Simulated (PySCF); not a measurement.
# Telling isomers of C5H13N3Si2 apart by NMR

- geometry: GFN2-xTB
- PBE0/pcSseg-1 with gauge-including orbitals
- code: PySCF 2.14.0 with density-fitted response routines
- relativity neglected, fast rotation and ring inversion assumed for equivalent nuclei, gas phase, one conformer

Referencing at the same level of theory: TMS for $^{1}$H (31.72 ppm), $^{13}$C (186.93 ppm). Where no couplings were computed, multiplicities follow the n + 1 count of equivalent neighbours, and m marks all less simple cases (inequivalent or close neighbours, rings, F or P nearby). Shifts are as computed. Against solution values, carbons near 30 ppm lie about +3 ppm off and those near 130 ppm about +5 ppm. Of 1211 compounds with measured shifts, 218 miss one by over three times the rms of a fit or turn the order of signals round; such compounds aren't used in these exercises.

(1) Tabulate the signals of `C[Si](C)(C)n1nncc1[SiH3]`, `C[Si](C)(C)n1ncc([SiH3])n1`, `C[Si](C)(C)n1cnc([SiH3])n1` and their relative energies.

(2) What is the quickest way to tell C[Si](C)(C)n1nncc1[SiH3] from C[Si](C)(C)n1cnc([SiH3])n1?

(3) What is the quickest way to tell C[Si](C)(C)n1nncc1[SiH3] from C[Si](C)(C)n1ncc([SiH3])n1?

(4) What is the quickest way to tell C[Si](C)(C)n1ncc([SiH3])n1 from C[Si](C)(C)n1cnc([SiH3])n1?

## Answers

(1) 
| SMILES | carbon types | δC | δH | E rel. (kcal/mol) |
| --- | --- | --- | --- | --- |
| C[Si](C)(C)n1nncc1[SiH3] | 1×C 1×CH 3×CH3 | 149.2, 132.2, 1.0 | 8.05 (s, 1H), 4.64 (s, 3H), 0.60 (s, 9H) | 17.6 |
| C[Si](C)(C)n1ncc([SiH3])n1 | 1×C 1×CH 3×CH3 | 149.1, 140.9, 0.3 | 8.04 (s, 1H), 4.55 (s, 3H), 0.54 (s, 9H) | 12.3 |
| C[Si](C)(C)n1cnc([SiH3])n1 | 1×C 1×CH 3×CH3 | 165.4, 152.9, 0.1 | 8.08 (s, 1H), 4.55 (s, 3H), 0.48 (s, 9H) | 0.0 |

Energies are electronic energies at PBE0/pcSseg-1 on these geometries, without zero-point or thermal terms, each for the one conformer computed, which needn't be the lowest.

(2) Both give the same number of carbon signals, with the same numbers of each carbon type, so the positions decide. The first has a substituted aromatic carbon next to a ring nitrogen (C) at 132.2 ppm, the second a substituted aromatic carbon next to a ring nitrogen (C) at 165.4 ppm. Their most deshielded carbons lie at 149.2 and 165.4 ppm.

(3) Both give the same number of carbon signals, with the same numbers of each carbon type, so the positions decide. The first has a substituted aromatic carbon next to a ring nitrogen (C) at 132.2 ppm, the second a substituted aromatic carbon next to a ring nitrogen (C) at 140.9 ppm. Their most deshielded carbons lie at 149.2 and 149.1 ppm.

(4) Both give the same number of carbon signals, with the same numbers of each carbon type, so the positions decide. The first has a substituted aromatic carbon next to a ring nitrogen (C) at 140.9 ppm, the second a substituted aromatic carbon next to a ring nitrogen (C) at 165.4 ppm. Their most deshielded carbons lie at 149.1 and 165.4 ppm.

Run times: 3 timed runs behind this (PBE0/pcSseg-1 NMR shielding; inputs of 23 atoms) took 42 s to 2.9 min of wall time each, on one thread of Arm Neoverse V1 (where recorded). Some hosts were shared with other jobs.
